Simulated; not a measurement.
Basis sets compared for TcO3(CH3) (CH₃O₃Tc). The state is a singlet with charge 0. Geometry B3LYP-D4/def2-SVP. The program on 4 threads of Arm Neoverse V2 on a shared host; times are rough, and most runs start from earlier orbitals.

```xyz
8

Tc   -0.602    0.655    0.458
O    -1.800    1.017   -0.659
O    -1.182   -0.143    1.814
O     0.371    1.970    0.831
C     0.648   -0.706   -0.493
H     0.049   -1.584   -0.776
H     1.446   -0.990    0.209
H     1.071   -0.220   -1.385
```

In the def2 sets Tc takes a core potential; there is no spin–orbit coupling. The restricted singlet is unstable towards broken spin symmetry in Hartree–Fock (as tested in another run); at PBE-D4/def2-SVP, PBE0-D4/def2-SVP, PBE0-D4/def2-TZVP this wasn't settled.

Binding counts from free atoms (Tc sextet, O triplet, C triplet, H doublet) in the same basis, without a counterpoise term.

| level | functions | energy (Eh) | HOMO (eV) | LUMO (eV) | binding per atom (eV) | wall time |
| --- | --- | --- | --- | --- | --- | --- |
| PBE-D4/def2-SVP | 102 | -346.0405 | -8.01 | -4.24 | 4.61 | 0.85 s |
| PBE0-D4/def2-SVP | 102 | -345.9278 | -9.74 | -3.60 | 4.15 | 1 s |

Estimate the rows for PBE-D4/def2-TZVP, PBE0-D4/def2-TZVP (with forces).


```json
{"level": "PBE-D4/def2-TZVP", "functions": "182", "energy (Eh)": "-346.3849", "HOMO (eV)": "-8.07", "LUMO (eV)": "-4.31", "binding per atom (eV)": "4.56", "wall time": "1.4 s"}
{"level": "PBE0-D4/def2-TZVP (with forces)", "functions": "182", "energy (Eh)": "-346.2747", "HOMO (eV)": "-9.72", "LUMO (eV)": "-3.59", "binding per atom (eV)": "4.13", "wall time": "2.6 s"}
```
